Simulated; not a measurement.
All-electron atom: the plutonium ion Pu4+ in [Rn] 5f4. All-electron calculation, Dirac Kohn-Sham, PW91, spin-unpolarised, spherical densities, finite nucleus; open shells fill j = l - 1/2 first; Fermi nuclear charge, rms radius 5.8948 fm. Program: a radial shooting solver on a logarithmic mesh with Libxc functionals.

Radial electron density D(r) = 4 pi r^2 rho(r):

```
   r/bohr * D(r) (the largest magnitude, 183, reaches the edge; | marks zero)
0.0008415 |     *
 0.001131 |        *
 0.001533 |            *
 0.002078 |                 *
 0.002816 |                        *
 0.003786 |                               *
 0.005132 |                                      *
 0.006955 |                                           *
 0.009426 |                                           *
  0.01267 |                                        *
  0.01717 |                                      *
  0.02328 |                                         *
  0.03155 |                                                  *
  0.04241 |                                                      *
  0.05748 |                                               *
   0.0779 |                                            *
   0.1056 |                                                    *
   0.1419 |                                               *
   0.1924 |                                 *
   0.2607 |                                     *
   0.3533 |                               *
   0.4751 |               *
   0.6438 |           *
   0.8726 |        *
    1.183 |    *
     1.59 |  *
    2.155 |*
     2.92 *
    3.958 *
    5.321 *
```

D(r) has 4 maxima, at r = 0.00849, 0.0407, 0.114, 0.282 bohr, and minima at 0.0175, 0.0719, 0.202 bohr, inside which lie 2.07, 10.88, 30.19 electrons.

Cost: the run behind this took 0.29 s of wall time on one thread (processor not recorded).
